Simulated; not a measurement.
Program: an electronic-structure code.

The input (input.yaml):

```yaml
crystal:
  lattice:
    - [0.0, 5.43, 5.43]
    - [5.43, 0.0, 5.43]
    - [5.43, 5.43, 0.0]
  atoms:
    - { symbol: Si, position: [-0.00148632, -0.00152358, -0.0018373] }
    - { symbol: Si, position: [0.12135591, 0.12321527, 0.12310643] }
    - { symbol: Si, position: [-0.00704375, 0.0119794, 0.49320061] }
    - { symbol: Si, position: [0.12148056, 0.13538755, 0.62139869] }
    - { symbol: Si, position: [-0.00679917, 0.49332405, 0.01152504] }
    - { symbol: Si, position: [0.12155976, 0.62166293, 0.13501789] }
    - { symbol: Si, position: [0.00844713, 0.50862828, 0.50832758] }
    - { symbol: Si, position: [0.14011226, 0.64024613, 0.63978864] }
    - { symbol: Si, position: [0.49880315, -0.00109178, -0.0012814] }
    - { symbol: Si, position: [0.62394125, 0.12408573, 0.12415899] }
    - { symbol: Si, position: [0.49822187, -0.00159449, 0.49861314] }
    - { symbol: Si, position: [0.62303741, 0.12318016, 0.62130481] }
    - { symbol: Si, position: [0.49833347, 0.49871694, -0.00185631] }
    - { symbol: Si, position: [0.6231079, 0.62144066, 0.12311959] }
    - { symbol: Si, position: [0.51183421, 0.49309544, 0.49320223] }
    - { symbol: Si, position: [0.63522367, 0.62165073, 0.62139623] }
    - { symbol: F, position: [0.23767427, 0.73783468, 0.73735304] }
magnetization:
  spin_polarized: true
basis:
  ecutwfc: 420.0
kpoints:
  mp_grid: { grid: [2, 2, 2] }
hamiltonian:
  xc: lda
  pseudopotentials: { kind: paw, paw: { folder: soft_1 } }
scf:
  occupations: { method: gaussian, width: 0.02 }
  lower_state_search: "off"
  max_iter: 75
neb:
  images: 3
  f_tol: 0.4
  max_iterations: 8
  order_check: false
  final_atoms:
    - { symbol: F, position: [0.38763051, 0.88726149, 0.33747193] }
    - { symbol: Si, position: [0.62641644, 0.6265018, 0.62018738] }
    - { symbol: Si, position: [0.50359229, 0.4895327, 0.50329513] }
    - { symbol: Si, position: [0.63185605, 0.61286851, 0.12339024] }
    - { symbol: Si, position: [0.50374807, 0.5016155, -0.00735672] }
    - { symbol: Si, position: [0.61666367, 0.1162491, 0.65041332] }
    - { symbol: Si, position: [0.50359727, 0.00313165, 0.50329774] }
    - { symbol: Si, position: [0.63186696, 0.13150415, 0.12337821] }
    - { symbol: Si, position: [0.48537128, -0.01499771, 0.04426546] }
    - { symbol: Si, position: [0.12689919, 0.6264907, 0.62015207] }
    - { symbol: Si, position: [0.00100358, 0.50058422, 0.49736534] }
    - { symbol: Si, position: [0.12622457, 0.62583497, 0.12173426] }
    - { symbol: Si, position: [0.00197976, 0.50162391, -0.00734351] }
    - { symbol: Si, position: [0.12688843, 0.12609753, 0.62013447] }
    - { symbol: Si, position: [-0.01003073, 0.00313633, 0.503302] }
    - { symbol: Si, position: [0.11325557, 0.13148807, 0.12337461] }
    - { symbol: Si, position: [0.00199973, 0.00333425, -0.00735687] }
```

Launched with:

```bash
$ dft run input.yaml --threads 2 --pin off --max-ram 5120MiB --backend cpu --events-out ev --progress --plain --runs-dir out
```

Problem. Does this input run?

Solution. The program refused the input.

```
Error: 2 input errors — fix all and re-run
  1. invalid value for `neb.final_atoms`: atom 0 is F but atom 0 of crystal.atoms is Si — the final endpoint must list the same atoms in the same order
  2. invalid value for `neb.final_atoms`: atom 16 is Si but atom 16 of crystal.atoms is F — the final endpoint must list the same atoms in the same order
```

The LDA path search behind this (17 atoms in its input) lasted 0.02 s of wall time on 2 threads of Arm Neoverse V1. The host was shared, and the program was a development build.
